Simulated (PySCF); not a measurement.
Choosing a molecule for a target property.

Each SMILES stands for a single optimised conformer of the isolated species, non-relativistic unless stated. Electronic properties by PySCF.

Dipoles, sizes and rotational constants follow the conformer. The torsions of the flexible species, by atom-mapped SMILES:
- `[CH3:1][C:2](=[O:3])[SiH2:4][O:5][SiH2:6][SiH2:7]`: C1–C2–Si4–O5 176°, C2–Si4–O5–Si6 -12°, Si4–O5–Si6–Si7 42°
- `[CH2:1]=[CH:2][C@@:3]1([CH3:4])[CH:5][O:6][SiH2:7][O:8]1`: C1–C2–C3–C4 133°
- `[CH3:1][Si:2]([CH3:3])[C:4]([F:5])=[C:6]([F:7])[F:8]`: C1–Si2–C4–F5 161°
- `[N:1]#[C:2]/[CH:3]=[N:4]\[CH2:5][CH:6][F:7]`: C3–N4–C5–C6 -93°, N4–C5–C6–F7 -99°

(1) Wanted: smallest rotational constant below 1 GHz (GFN2-xTB) and isotropic g value above 2.0034 (unrestricted B3LYP/pcH-1, mean-field spin–orbit), at GFN2-xTB geometries. Which candidate meets both?
A. `C=C[C@@]1(C)[CH]O[SiH2]O1` [radical]
B. `C[Si](C)C(F)=C(F)F` [radical]
C. `C=C1[CH][C@@H]1F` [radical]
D. `N#C/C=N\C[CH]F` [radical]
E. `O([SiH2]C(=O)C)[SiH2][SiH2]` [radical]

Results:

(1) E. Computed values:
```csv
species,smallest rotational constant,isotropic g value
O([SiH2]C(=O)C)[SiH2][SiH2] [radical],0.738 GHz,2.00385
C[Si](C)C(F)=C(F)F [radical],0.815 GHz,2.00328
N#C/C=N\C[CH]F [radical],1.255 GHz,2.00359
C=C[C@@]1(C)[CH]O[SiH2]O1 [radical],1.395 GHz,2.00310
C=C1[CH][C@@H]1F [radical],3.274 GHz,2.00262
```

Timing: 5 timed runs behind this (inputs of 9 to 17 atoms) took 17 s to 2.3 min of wall time each (median 83 s), on one thread of Arm Neoverse V1 or Arm Neoverse V2. The hosts were shared, so the times are rough.
